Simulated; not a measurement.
Hs8+, configuration [Rn] 5f14.

All-electron calculation, scalar-relativistic Kohn-Sham, SCAN, spin-polarised, spherical densities, finite nucleus; meta-GGA in the generalised Kohn-Sham scheme; Fermi nuclear charge, rms radius 5.97 fm (estimated from 0.836 A^(1/3) + 0.57 fm). Program: a radial shooting solver on a logarithmic mesh with Libxc functionals.

Energy parts (hartree):
total: -42517.5969
kinetic: 54615.3806
electron-nucleus: -111433.4937
Hartree: 14934.3298
exchange-correlation: -633.8136

Orbitals (lengths in bohr, moments of r in powers of bohr; r(max) is where P^2 peaks; r(90%) holds 90 % of the orbital's charge):
[
 {"orbital": "1s", "occ.": "2", "eigenvalue (hartree)": "-6409.141", "<r>": "0.01051", "r(90%)": "0.0199", "r(max)": "0.005801"},
 {"orbital": "2s", "occ.": "2", "eigenvalue (hartree)": "-1286.343", "<r>": "0.04406", "r(90%)": "0.0696", "r(max)": "0.03680"},
 {"orbital": "2p", "occ.": "6", "eigenvalue (hartree)": "-991.8081", "<r>": "0.04358", "r(90%)": "0.0717", "r(max)": "0.03346"},
 {"orbital": "3s", "occ.": "2", "eigenvalue (hartree)": "-344.5770", "<r>": "0.1146", "r(90%)": "0.169", "r(max)": "0.1059"},
 {"orbital": "3p", "occ.": "6", "eigenvalue (hartree)": "-265.3457", "<r>": "0.1231", "r(90%)": "0.185", "r(max)": "0.1132"},
 {"orbital": "3d", "occ.": "10", "eigenvalue (hartree)": "-213.2619", "<r>": "0.1133", "r(90%)": "0.175", "r(max)": "0.09364"},
 {"orbital": "4s", "occ.": "2", "eigenvalue (hartree)": "-99.34003", "<r>": "0.2448", "r(90%)": "0.350", "r(max)": "0.2348"},
 {"orbital": "4p", "occ.": "6", "eigenvalue (hartree)": "-73.61576", "<r>": "0.2716", "r(90%)": "0.391", "r(max)": "0.2594"},
 {"orbital": "4d", "occ.": "10", "eigenvalue (hartree)": "-53.68348", "<r>": "0.2807", "r(90%)": "0.413", "r(max)": "0.2621"},
 {"orbital": "4f", "occ.": "14", "eigenvalue (hartree)": "-34.65809", "<r>": "0.2680", "r(90%)": "0.408", "r(max)": "0.2222"},
 {"orbital": "5s", "occ.": "2", "eigenvalue (hartree)": "-27.57014", "<r>": "0.4883", "r(90%)": "0.686", "r(max)": "0.4708"},
 {"orbital": "5p", "occ.": "6", "eigenvalue (hartree)": "-19.15128", "<r>": "0.5594", "r(90%)": "0.791", "r(max)": "0.5351"},
 {"orbital": "5d", "occ.": "10", "eigenvalue (hartree)": "-12.01435", "<r>": "0.6346", "r(90%)": "0.915", "r(max)": "0.5896"},
 {"orbital": "5f", "occ.": "14", "eigenvalue (hartree)": "-5.45425", "<r>": "0.7865", "r(90%)": "1.19", "r(max)": "0.6664"},
 {"orbital": "6s", "occ.": "2", "eigenvalue (hartree)": "-7.64150", "<r>": "1.015", "r(90%)": "1.43", "r(max)": "0.9529"},
 {"orbital": "6p", "occ.": "6", "eigenvalue (hartree)": "-5.45181", "<r>": "1.232", "r(90%)": "1.73", "r(max)": "1.142"}
]

The highest occupied level is 6p at -148.35 eV. For comparison, the ionisation energy in NIST's Atomic Spectra Database is 160 eV (theoretical). In exact Kohn-Sham theory the highest level is minus the ionisation energy, but local and semilocal functionals leave it too shallow, through self-interaction and a potential that decays too fast; potentials with the right tail come closer.

Beside tabulated values, note that scalar-relativistic runs lack spin-orbit coupling.

Time and hardware: the run behind this took 0.31 s (wall time) on one thread (processor not recorded).
